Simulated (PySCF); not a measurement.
Someone meant to run PySCF with CCSD/STO-3G on C4H5N (the pyrrole anion), charge -1, doublet (typed; the unrestricted solution is spin-contaminated), geometry from GFN2-xTB (a state made from the parent by changing its charge; the spin is typed, not shown lowest) (in this run its highest filled SCF level lies above zero, so its values depend strongly on the basis, on diffuse functions most of all).

Input for PySCF:
```python
from pyscf import gto, scf, cc

mol = gto.M(
    atom='''
C 
C  1 1.387888
C  2 1.402833 1 108.319412
N  3 1.444328 2 109.603104 1 -4.769880
C  1 1.402833 2 108.319412 3 -0.000000
H  1 1.085465 2 126.600771 3 -175.339135
H  2 1.085465 1 126.600770 6 0.000000
H  3 1.086418 2 127.155503 7 25.427597
H  4 1.046703 5 112.753354 1 114.860647
H  5 1.086418 1 127.155503 6 -25.427598
''',
    basis='sto-3g',
    charge=-1,
    spin=1,
    verbose=4,
)

mf = scf.UHF(mol)
mf.kernel()

mycc = cc.CCSD(mf, frozen=10)
mycc.kernel()
print('E(CCSD) = %.10f' % mycc.e_tot)
```

It wrote (shortened):

```
PySCF version 2.14.0

[INPUT] verbose = 4
[INPUT] num. atoms = 10
[INPUT] num. electrons = 37
[INPUT] charge = -1
[INPUT] spin (= nelec alpha-beta = 2S) = 1
[INPUT] symmetry False subgroup None
[INPUT] Mole.unit = angstrom
[INPUT] Symbol           X                Y                Z      unit          X                Y                Z       unit  Magmom
[...]
nuclear repulsion = 157.993216713456
number of shells = 20
number of NR pGTOs = 90
number of NR cGTOs = 30
basis = sto-3g
ecp = {}

******** <class 'pyscf.scf.uhf.UHF'> ********
method = UHF
initial guess = minao
damping factor = 0
level_shift factor = 0
DIIS = <class 'pyscf.scf.diis.CDIIS'>
diis_start_cycle = 1
diis_space = 8
diis_damp = 0
SCF conv_tol = 1e-09
SCF conv_tol_grad = None
SCF max_cycles = 50
direct_scf = True
direct_scf_tol = 1e-13
number electrons alpha = 19  beta = 18
Set gradient conv threshold to 3.16228e-05
init E= -207.513594500749

cycle= 1 E= -205.904654826058  delta_E= 1.61  |g|= 0.282  |ddm|= 3.17
cycle= 2 E= -205.971620759905  delta_E= -0.067  |g|= 0.0659  |ddm|= 0.519
cycle= 3 E= -205.978551291209  delta_E= -0.00693  |g|= 0.0354  |ddm|= 0.154
cycle= 4 E= -205.981941497147  delta_E= -0.00339  |g|= 0.0239  |ddm|= 0.112
cycle= 5 E= -205.983833562563  delta_E= -0.00189  |g|= 0.0145  |ddm|= 0.0917
cycle= 6 E= -205.984907066817  delta_E= -0.00107  |g|= 0.00499  |ddm|= 0.118
cycle= 7 E= -205.984954651657  delta_E= -4.76e-05  |g|= 0.00155  |ddm|= 0.0184
cycle= 8 E= -205.984961190194  delta_E= -6.54e-06  |g|= 0.00044  |ddm|= 0.00804
cycle= 9 E= -205.984961568243  delta_E= -3.78e-07  |g|= 0.000169  |ddm|= 0.00228
cycle= 10 E= -205.984961637562  delta_E= -6.93e-08  |g|= 5.04e-05  |ddm|= 0.000859
cycle= 11 E= -205.984961641233  delta_E= -3.67e-09  |g|= 1.04e-05  |ddm|= 0.000185
cycle= 12 E= -205.984961641496  delta_E= -2.63e-10  |g|= 3.41e-06  |ddm|= 5.03e-05
Extra cycle  E= -205.984961641513  delta_E= -1.71e-11  |g|= 1.99e-06  |ddm|= 7.02e-06
converged SCF energy = -205.984961641513  <S^2> = 0.93767586  2S+1 = 2.1796108

******** <class 'pyscf.cc.uccsd.UCCSD'> ********
CC2 = 0
CCSD nocc = (np.int64(9), np.int64(8)), nmo = (20, 20)
frozen orbitals 10
max_cycle = 50
direct = 0
conv_tol = 1e-07
conv_tol_normt = 1e-06
diis_space = 6
diis_start_cycle = 0
diis_start_energy_diff = 1e+09
Init t2, MP2 energy = -0.126568912558005
Init E_corr(UCCSD) = -0.126568912561224
cycle = 1  E_corr(UCCSD) = -0.147968615636743  dE = -0.0213997031  norm(t1,t2) = 0.0788262
cycle = 2  E_corr(UCCSD) = -0.155027071762827  dE = -0.00705845613  norm(t1,t2) = 0.0436332
cycle = 3  E_corr(UCCSD) = -0.162779580320956  dE = -0.00775250856  norm(t1,t2) = 0.0290847
cycle = 4  E_corr(UCCSD) = -0.162508593649735  dE = 0.000270986671  norm(t1,t2) = 0.00803094
cycle = 5  E_corr(UCCSD) = -0.162730805916179  dE = -0.000222212266  norm(t1,t2) = 0.00289745
cycle = 6  E_corr(UCCSD) = -0.162803961000487  dE = -7.31550843e-05  norm(t1,t2) = 0.0012247
cycle = 7  E_corr(UCCSD) = -0.16278428090773  dE = 1.96800928e-05  norm(t1,t2) = 0.00034411
cycle = 8  E_corr(UCCSD) = -0.162796984880709  dE = -1.2703973e-05  norm(t1,t2) = 0.000127357
cycle = 9  E_corr(UCCSD) = -0.162797695377289  dE = -7.1049658e-07  norm(t1,t2) = 5.48177e-05
cycle = 10  E_corr(UCCSD) = -0.162797851047752  dE = -1.55670463e-07  norm(t1,t2) = 2.56048e-05
cycle = 11  E_corr(UCCSD) = -0.162796723031986  dE = 1.12801577e-06  norm(t1,t2) = 9.93463e-06
cycle = 12  E_corr(UCCSD) = -0.162796566715088  dE = 1.56316898e-07  norm(t1,t2) = 2.14801e-06
cycle = 13  E_corr(UCCSD) = -0.162796568243771  dE = -1.52868268e-09  norm(t1,t2) = 9.7573e-07
UCCSD converged
E(UCCSD) = -206.1477582097567  E_corr = -0.1627965682437708
E(CCSD) = -206.1477582098
```

### Question
What went wrong, and how is it mended?

### Answer
frozen was given the number of core electrons, but it counts orbitals: frozen=10 freezes 10 orbitals of each spin, valence ones as well as the 1s cores of C and N. The run ends without an error, but with the wrong result: -206.14776 Eh against -206.29402 Eh for the correct input (91.8 kcal/mol). Mend: give the number of core orbitals, or none as in the mended run.
```diff
-mycc = cc.CCSD(mf, frozen=10)
+mycc = cc.CCSD(mf)
 mycc.kernel()
```
